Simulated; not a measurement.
# Ligand exchange: C2H8GaN + C4H11N → C2H9GaN2 + C4H10

Gas-phase species: C2H8GaN `C[CH2][GaH][NH2]`, singlet; C4H11N (isobutylamine) `CC(C)CN`, singlet; C2H9GaN2 `C[CH2][Ga]([NH2])[NH2]`, singlet; C4H10 (isobutane) `CC(C)C`, singlet. The partners trade H for NH2: Ga–H and C–NH2 bonds give way to Ga–NH2 and C–H.

Shapes, held fixed at every level: PBE0-D4/def2-TZVP. Flexible molecules stand in one conformer, not always the lowest. Programs: an electronic-structure code. The zero-point and thermal change to 298 K, harmonic and unscaled (PBE0-D4/def2-TZVP), is +3.2 kJ/mol.

Problem. Estimate ΔH(298 K) of this reaction.

Solution. MP2/def2-TZVPP gives ΔH(298 K) = -114.7 kJ/mol; the levels span -114.7 to -102.2. The median of the levels is -105.8. No measured value is set beside it here. Relativity is left out for Ga. Outer-core shells of Ga are correlated, in sets that cover them unevenly. MP2/def2-TZVPP lies outside the range of the other correlated levels here, so it shouldn't be taken on trust.

| level | kind | ΔH(298 K) (kJ/mol) |
| --- | --- | --- |
| HF/def2-TZVPP | Hartree–Fock | -109.8 |
| r2SCAN-D4/def2-TZVPP | meta-GGA | -104.5 |
| B3LYP-D4/def2-TZVPP | global hybrid | -104.0 |
| BHLYP-D4/def2-TZVPP | global hybrid | -107.6 |
| r2SCAN0-D4/def2-TZVPP | global hybrid | -105.8 |
| MP2/def2-SVP | perturbation theory | -102.2 |
| MP2/def2-TZVPP | perturbation theory | -114.7 |

Timing: 28 timed runs behind this (inputs of 12 to 16 atoms) took 1.5 s to 16 min of wall time each (median 6.3 s), on 4 threads of various Arm Neoverse and Intel Xeon processors (where recorded). Among them: BHLYP-D4/def2-TZVPP single point (4 runs), 1.5 to 5 s each; PBE0-D4/def2-TZVP vibrational analysis (4 runs), 83 s to 4.9 min each. Each time covers all that its run computed. Some hosts were shared with other jobs. The program was a development build.
